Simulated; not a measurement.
`OB1BC1` + HBr → `BrB1BC1` + H₂O at 500 K and 1 bar (ligand exchange at a B–O bond).

Gas-phase electronic energies from the program, PBE0-D4/def2-TZVP geometries. CBS: MP2 limit from def2 TZ/QZ plus the TZ coupled-cluster correction, frozen cores. This one scheme is used for every species. For Br outer-core shells are correlated without core-valence functions, which leaves a few kJ/mol of doubt a bond. Scalar relativity is left out up to krypton. Each species was taken in one conformer, which may not be the lowest. Close contacts that the SMILES don't draw, and that count in the energies: H···B 1.49 Å in `BrB1BC1`.

```tsv
species	CCSD(T)/CBS energy (Eh)	H − E (kJ/mol)	S (J/(mol·K))
`OB1BC1`	-165.19383	178.9	332.3
HBr	-2573.91920	30.5	213.7
`BrB1BC1`	-2662.71870	140.9	355.3
H₂O	-76.37941	73.2	206.3
```

H − E and S are ideal-gas, rigid-rotor, harmonic terms from PBE0-D4/def2-TZVP, for one conformer and one mirror image of each species. 1 Eh = 2625.50 kJ/mol, R = 8.31446 J/(mol·K).

**Question.** By hand: ΔE, ΔH, ΔS and ΔG.

**Answer.** ΔE = (-2662.71870) + (-76.37941) − (-165.19383) − (-2573.91920) = 0.01492 Eh = 39.2 kJ/mol. Δ(H − E) = 140.9 + 73.2 − 178.9 − 30.5 = 4.7, so ΔH = 43.9 kJ/mol. ΔS = 355.3 + 206.3 − 332.3 − 213.7 = 15.6 J/(mol·K). ΔG = 43.9 − 500 × (15.6)/1000 = 36.1 kJ/mol.

**Question.** By hand: the equilibrium constant, and the temperature at which ΔG would vanish if ΔH and ΔS stayed fixed.

**Answer.** log₁₀ K = −ΔG/(RT ln 10) = -3.8. ΔG = 0 at ΔH/ΔS = 2814 K, far beyond where these terms or the molecules hold.

ΔH outweighs TΔS. A doubt of 5 kJ/mol in ΔE shifts log₁₀ K by 0.5 here. Other conformers and mirror images would add mixing entropy, several J/(mol·K) or more a flexible species. These are equilibria of isolated gas molecules and say nothing of rates. Largest T1 diagnostic: 0.013 (customary marks: 0.02 for closed shells, 0.045 for open ones).

Wall-clock times of runs on species here (2 to 8 atoms): PBE0-D4/def2-TZVP relaxation (4 runs), 0.8 to 54 s each; PBE0-D4/def2-TZVP vibrational analysis (4 runs), 0.8 s to 2.1 min each. They ran on 2 threads of various AMD EPYC and Arm Neoverse processors (where recorded). Some hosts were shared with other jobs. The program was a development build.
